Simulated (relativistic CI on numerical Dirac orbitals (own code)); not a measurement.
## Hyperfine structure of Ac LXXXI, mass number 227

Computed by Dirac-Coulomb-Breit CI, separate exchange-only KLI orbitals for each configuration, a model potential for QED, unscaled Slater integrals (own radial code, finite nucleus).

Configuration list (outside the closed core 1s2): 2s²2p⁵, 2s2p⁶, 2s²2p⁴3s, 2s²2p⁴3p, 2p⁶3s, 2s²2p⁴3d, 2p⁶3p, 2p⁶3d, 2s2p⁵3s, 2s2p⁵3p, 2s2p⁵3d, 2s²2p⁴4s, 2s²2p⁴4p, 2s²2p⁴4d, 2s²2p⁴4f, 2s²2p³3s². Levels of other configurations are missing.

Nuclear spin I = 3/2, μ = 1.1 μN, Q = 1.74 b (tables of Stone and Pyykkö). The electronic factors are computed for point nuclear moments, without core polarisation or the Bohr-Weisskopf and QED corrections.

```tsv
Level	E (10³ cm⁻¹)	A (GHz)	B (GHz)
2s²2p⁵ ²P°3/2	0	1113	-5350
2s²2p⁵ ²P°1/2	26840	14460	
2s2p⁶ ²S1/2	32074	43530	
2s²2p⁴3s ⁴P5/2	98721	3334	197
2s²2p⁴3s ²P3/2	98837	-1111	76.2
2s²2p⁴3s ²S1/2	99420	12220	
2s²2p⁴3p ²P°1/2	100879	4237	
2s²2p⁴3p ⁴D°7/2	107845	774.1	1840
```

Levels with J = 0, under 50 % of one LS term, or S terms without an open s electron are left out. Small factors come from cancelling terms and can be off by tens of per cent or more.

At this charge energies of transitions that change n are usually good to better than 1 %, and those within a shell (Δn = 0) to a few per cent.

(1) Give the hyperfine levels of 2s²2p⁵ ²P°1/2 relative to its centre of gravity.

Results:

(1) With K = F(F + 1) − I(I + 1) − J(J + 1), E = AK/2: F = 1: -18070, F = 2: 10840 GHz.

LS names give the leading component of a level, which can be under half, so a name can repeat, a term be missing and a line seem to break the LS rules.

Timing: the run behind this took 0.39 s on one thread (processor not recorded).
